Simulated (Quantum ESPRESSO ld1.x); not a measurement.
Input file for ld1.x (Quantum ESPRESSO 7.5):

```
 &input
    zed=47.0,
    iswitch=1,
    rel=1,
    lsd=1,
    dft='SLA-VWN',
    config='[Kr] 4d10',
    prefix='ld1',
    max_out_wfc=37,
    file_charge='ld1.rho',
 /
```

Standard output:

```
     Program LD1 v.7.5 starts

     --------------------------- All-electron run ----------------------------

     scalar relativistic calculation

     atomic number is 47.00
     dft =SLA-VWN   lsd =1 sic =0 latt =0  beta=0.20 tr2=1.0E-14
     Exchange-correlation= SLA-VWN
                           (   1   2   0   0   0   0   0)
     mesh =2057 r(mesh) =  99.27089 a.u. xmin = -8.00 dx = 0.00800
     1 Ry =  13.60569312 eV, c = 137.03599908

     n l     nl                  e(Ry)          e(Ha)          e(eV)
     1 0     1S 1( 1.00)     -1860.0475      -930.0238    -25307.2360
     2 0     2S 1( 1.00)      -274.4420      -137.2210     -3733.9740
     2 1     2P 1( 3.00)      -246.3914      -123.1957     -3352.3254
     3 0     3S 1( 1.00)       -50.7695       -25.3847      -690.7540
     3 1     3P 1( 3.00)       -41.5558       -20.7779      -565.3957
     4 0     4S 1( 1.00)        -7.5976        -3.7988      -103.3712
     4 1     4P 1( 3.00)        -4.9238        -2.4619       -66.9911
     3 2     3D 1( 5.00)       -26.9789       -13.4894      -367.0663
     4 2     4D 1( 5.00)        -1.1704        -0.5852       -15.9240
     1 0     1S 2( 1.00)     -1860.0475      -930.0238    -25307.2360
     2 0     2S 2( 1.00)      -274.4420      -137.2210     -3733.9740
     2 1     2P 2( 3.00)      -246.3914      -123.1957     -3352.3254
     3 0     3S 2( 1.00)       -50.7695       -25.3847      -690.7540
     3 1     3P 2( 3.00)       -41.5558       -20.7779      -565.3957
     4 0     4S 2( 1.00)        -7.5976        -3.7988      -103.3712
     4 1     4P 2( 3.00)        -4.9238        -2.4619       -66.9911
     3 2     3D 2( 5.00)       -26.9789       -13.4894      -367.0663
     4 2     4D 2( 5.00)        -1.1704        -0.5852       -15.9240

     final scf error:  8.7E-15 reached in  27 iterations

     Etot =  -10621.712758 Ry,   -5310.856379 Ha, -144515.764225 eV
     Total magnetization:    0.00 Bohr mag.

     Ekin =   11031.874482 Ry,    5515.937241 Ha,  150096.298768 eV
     Encl =  -25656.779283 Ry,  -12828.389642 Ha, -349078.265455 eV
     Eh   =    4291.119452 Ry,    2145.559726 Ha,   58383.654414 eV
     Exc  =    -287.927408 Ry,    -143.963704 Ha,   -3917.451953 eV

     normalization and overlap integrals

     s(1S/1S) =  1.000000  <r> =   0.0311  <r2> =    0.0013  r(max) =   0.0201
     s(1S/2S) = -0.011520
     s(1S/3S) = -0.004761
     s(1S/4S) = -0.002065
     s(2S/2S) =  1.000000  <r> =   0.1351  <r2> =    0.0215  r(max) =   0.1142
     s(2S/3S) = -0.002904
     s(2S/4S) = -0.001215
     s(2P/2P) =  1.000000  <r> =   0.1177  <r2> =    0.0169  r(max) =   0.0913
     s(2P/3P) = -0.002376
     s(2P/4P) = -0.000913
     s(3S/3S) =  1.000000  <r> =   0.3692  <r2> =    0.1560  r(max) =   0.3335
     s(3S/4S) = -0.000801
     s(3P/3P) =  1.000000  <r> =   0.3681  <r2> =    0.1574  r(max) =   0.3256
     s(3P/4P) = -0.000663
     s(4S/4S) =  1.000000  <r> =   0.9117  <r2> =    0.9432  r(max) =   0.8235
     s(4P/4P) =  1.000000  <r> =   1.0009  <r2> =    1.1507  r(max) =   0.8780
     s(3D/3D) =  1.000000  <r> =   0.3461  <r2> =    0.1427  r(max) =   0.2730
     s(3D/4D) = -0.000387
     s(4D/4D) =  1.000000  <r> =   1.3890  <r2> =    2.3642  r(max) =   1.0386
     s(1S/1S) =  1.000000  <r> =   0.0311  <r2> =    0.0013  r(max) =   0.0201
     s(1S/2S) = -0.011520
     s(1S/3S) = -0.004761
     s(1S/4S) = -0.002065
     s(2S/2S) =  1.000000  <r> =   0.1351  <r2> =    0.0215  r(max) =   0.1142
     s(2S/3S) = -0.002904
     s(2S/4S) = -0.001215
     s(2P/2P) =  1.000000  <r> =   0.1177  <r2> =    0.0169  r(max) =   0.0913
     s(2P/3P) = -0.002376
     s(2P/4P) = -0.000913
     s(3S/3S) =  1.000000  <r> =   0.3692  <r2> =    0.1560  r(max) =   0.3335
     s(3S/4S) = -0.000801
     s(3P/3P) =  1.000000  <r> =   0.3681  <r2> =    0.1574  r(max) =   0.3256
     s(3P/4P) = -0.000663
     s(4S/4S) =  1.000000  <r> =   0.9117  <r2> =    0.9432  r(max) =   0.8235
     s(4P/4P) =  1.000000  <r> =   1.0009  <r2> =    1.1507  r(max) =   0.8780
     s(3D/3D) =  1.000000  <r> =   0.3461  <r2> =    0.1427  r(max) =   0.2730
     s(3D/4D) = -0.000387
     s(4D/4D) =  1.000000  <r> =   1.3890  <r2> =    2.3642  r(max) =   1.0386

     ------------------------ End of All-electron run ------------------------
```

Run on one thread of a shared host, so times are rough (Intel(R) Xeon(R) Processor @ 2.60GHz): 0.53 s of CPU time, 2 s wall, 27 iterations on 2057 mesh points.
